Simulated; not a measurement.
CH4FNZn (`FC[NH][ZnH]`) at its PBE0-D4/def2-TZVP geometry, where that method's forces vanish. Charge 0, multiplicity 1.

```csv
atom,x (Å),y (Å),z (Å)
F1,1.6841,0.7828,-0.0193
C2,0.9479,-0.4233,0.0904
N3,-0.3744,-0.2257,0.4982
Zn4,-1.6219,0.6248,-0.5469
H5,0.9964,-0.8730,-0.9055
H6,1.5118,-1.0368,0.7997
H7,-0.4426,-0.1022,1.4981
H8,-2.7014,1.2534,-1.4148
```

Question: For each bond, give half the difference of the two atoms' forces along it (eV/Å; positive pushes the atoms apart) under PBE-D4, r2SCAN-D4, B3LYP-D4, ωB97M-V in def2-TZVPP. (Estimate.)

Answer: the program gave:
| bond | length (Å) | PBE-D4 | r2SCAN-D4 | B3LYP-D4 | ωB97M-V |
| --- | --- | --- | --- | --- | --- |
| F1–C2 | 1.417 | 0.54 | 0.36 | 0.39 | 0.17 |
| C2–N3 | 1.398 | 0.09 | 0.16 | 0.13 | 0.24 |
| C2–H5 | 1.094 | 0.03 | -0.10 | -0.16 | -0.15 |
| C2–H6 | 1.094 | 0.08 | -0.08 | -0.16 | -0.18 |
| N3–Zn4 | 1.836 | 0.02 | -0.04 | 0.18 | 0.07 |
| N3–H7 | 1.010 | 0.23 | 0.04 | -0.08 | -0.10 |
| Zn4–H8 | 1.521 | -0.16 | -0.21 | -0.20 | -0.19 |

B3LYP here is the variant with VWN-RPA as its local correlation; programs differ in this.

Wall times of runs on this molecule (8 atoms): PBE-D4/def2-TZVPP single point, 1.1 s; r2SCAN-D4/def2-TZVPP single point, 1.9 s; B3LYP-D4/def2-TZVPP single point, 2 s; PBE0-D4/def2-TZVP relaxation, 15 s. They ran on 4 threads of Intel Xeon Platinum 8581C. The hosts were shared with other jobs. The program was a development build.
